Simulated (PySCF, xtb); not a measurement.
C₃H₉AlO₂, SMILES C[CH2][Al]([O]C)[OH]. One conformer was computed; it need not be the lowest.

Harmonic wavenumbers (cm⁻¹) from GFN2-xTB (xtb 6.7.1) at its own minimum, in rising order: 35, 65, 85, 120, 132, 184, 191, 252, 258, 319, 427, 511, 606, 664, 902, 923, 986, 1062, 1141, 1144, 1210, 1216, 1220, 1409, 1420, 1467, 1484, 1486, 1497, 1505, 2919, 2937, 2937, 2944, 2954, 2983, 3023, 3031, 3782.

### Question
What does B3LYP-D3(BJ)/def2-SVP run with PySCF give at its own minimum? (Estimate from the structure and the level; the computed values follow.)

### Answer
7, 68, 78, 86, 114, 175, 248, 267, 299, 348, 534, 556, 607, 739, 883, 930, 962, 1035, 1180, 1189, 1226, 1242, 1249, 1401, 1428, 1472, 1473, 1479, 1480, 1487, 2963, 3010, 3018, 3029, 3047, 3048, 3089, 3104, 3932. Paired by order, the mean absolute difference is 39 cm⁻¹ and the zero-point energies are 73.5 and 75.0 kcal/mol.
